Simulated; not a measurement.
A set of 12 reactions (ligand exchange), with CCSD(T)/CBS values in kJ/mol:

| reaction | ΔE |
| --- | --- |
| `N[Si]F` + `CNC` → `CN(C)[Si]F` + NH₃ | -13.2 |
| `O[SiH](O)/C=C\[SiH2]F` + `CN[SiH3]` → `CN([SiH3])[SiH2]F` + `C=C[SiH](O)O` | -77.4 |
| `C=C[SiH2][SiH2]S` + `BNC` → `BN(C)[SiH2]S` + `C=C[SiH3]` | -34.0 |
| `CB(F)[NH][AlH2]` + `CC(=O)O` → `CB(F)OC(C)=O` + `[NH2][AlH2]` | 9.8 |
| `C=C[SiH2][SiH2]S` + NH₃ → `N[SiH2]S` + `C=C[SiH3]` | -47.3 |
| `C=[CH][Sn]([F])([F])[F]` + `N=C=O` → `O=C=[N][Sn]([F])([F])[F]` + `C=C` | -23.7 |
| `B[S][GaH][SiH3]` + `[OH][Al]([Cl])[Cl]` → `B[O][Al]([Cl])[Cl]` + `[SiH3][GaH][SH]` | -52.1 |
| `O[SiH2]OCF` + `N[Si](O)(Cl)Cl` → `O[SiH2]N[Si](O)(Cl)Cl` + `OCF` | 25.8 |
| `CO[SiH](N)O[SiH3]` + `O[SiH](Cl)Cl` → `[SiH3]O[SiH](Cl)Cl` + `CO[SiH](N)O` | 2.0 |
| `F[SiH](F)[SiH3]` + `NBO` → `NBO[SiH3]` + `F[SiH2]F` | -101.0 |
| `[OH][GeH2][CH2][SiH](O)Cl` + `O[SiH2]O` → `O[SiH2][O][GeH2][OH]` + `C[SiH](O)Cl` | -41.5 |
| `O[SiH](S)[SiH2][SiH3]` + `BN[SiH2]Cl` → `BN([SiH2][SiH3])[SiH2]Cl` + `O[SiH2]S` | -38.7 |

Program: an electronic-structure code. Geometries: PBE0-D4/def2-TZVP. ΔE: electronic, gas phase. CBS: MP2 limit from def2 TZ/QZ plus the TZ coupled-cluster correction, frozen cores. This one scheme is used for every species. DFT in def2-TZVPP. B3LYP here is the variant with VWN-RPA as its local correlation; programs differ in this. def2 core potentials past Kr. For Ga, Ge, Sn outer-core shells are correlated without core-valence functions, which leaves a few kJ/mol of doubt a bond. Scalar relativity is left out up to krypton. Each species was taken in one conformer, which may not be the lowest. Close contacts that the SMILES don't draw, and that count in the energies: Al···F 2.01 Å in `CB(F)[NH][AlH2]`.

Question: Give the mean, mean absolute and largest difference (level minus CCSD(T)/CBS, kJ/mol) for: PBE-D4, r2SCAN-D4, B3LYP-D4, ωB97X-V, ωB97M-V, r2SCAN, B3LYP, HF/def2-TZVPP, CCSD/def2-TZVPP, CCSD(T)/def2-TZVPP, HF/def2-QZVPP, MP2/def2-QZVPP, SCS-MP2/def2-QZVPP, HF/CBS(def2). (Estimate.)

Answer: The calculation gave: 
| level | mean | mean absolute | largest |
| --- | --- | --- | --- |
| PBE-D4 | 10.5 | 11.7 | 29.8 |
| r2SCAN-D4 | 3.3 | 4.1 | 9.1 |
| B3LYP-D4 | 0.4 | 3.7 | -7.6 |
| ωB97X-V | 0.8 | 3.0 | 5.7 |
| ωB97M-V | -0.2 | 2.4 | -6.3 |
| r2SCAN | 3.3 | 4.3 | 10.3 |
| B3LYP | 0.3 | 7.0 | -12.0 |
| HF/def2-TZVPP | -12.1 | 17.6 | -32.3 |
| CCSD/def2-TZVPP | -2.5 | 3.4 | -6.6 |
| CCSD(T)/def2-TZVPP | -1.2 | 1.2 | -3.2 |
| HF/def2-QZVPP | -13.1 | 18.7 | -34.8 |
| MP2/def2-QZVPP | -2.7 | 3.6 | -10.2 |
| SCS-MP2/def2-QZVPP | -4.9 | 5.6 | -13.6 |
| HF/CBS(def2) | -13.3 | 18.9 | -35.1 |

The largest T1 diagnostic in the set is 0.018, for `N=C=O` (customary mark 0.02).

CCSD(T)/CBS is a level of theory with its own doubt, and the functionals carry their triple-zeta basis error, so these figures describe this set and don't rank the functionals.

Wall-clock times of runs on species here (4 to 15 atoms): PBE-D4/def2-TZVPP single point (45 runs), 0.55 to 5.5 s each on 2 to 4 threads, plus one NVIDIA H100 GPU for 6 of the runs; B3LYP-D4/def2-TZVPP single point (45 runs), 0.75 to 9.5 s each on 2 to 4 threads, plus one NVIDIA H100 GPU for 6 of the runs; B97M-V/def2-TZVPP single point (33 runs), 1.2 to 14 s each on 2 to 4 threads; MP2/def2-QZVPP single point (36 runs), 3.6 to 53 s each on 2 to 4 threads, plus one NVIDIA H100 GPU for 8 of the runs; CCSD(T)/def2-QZVPP single point (9 runs), 6.5 s to 3.8 min each on 2 to 4 threads, plus one NVIDIA H100 GPU for 4 of the runs; PBE0-D4/def2-TZVP vibrational analysis (32 runs), 4.1 s to 2.9 min each on 2 to 4 threads, plus one NVIDIA H100 GPU for one of the runs. They ran on various AMD EPYC, Arm Neoverse and Intel Xeon processors (where recorded). Some hosts and some GPUs were shared, so the times are rough. The program was a development build.
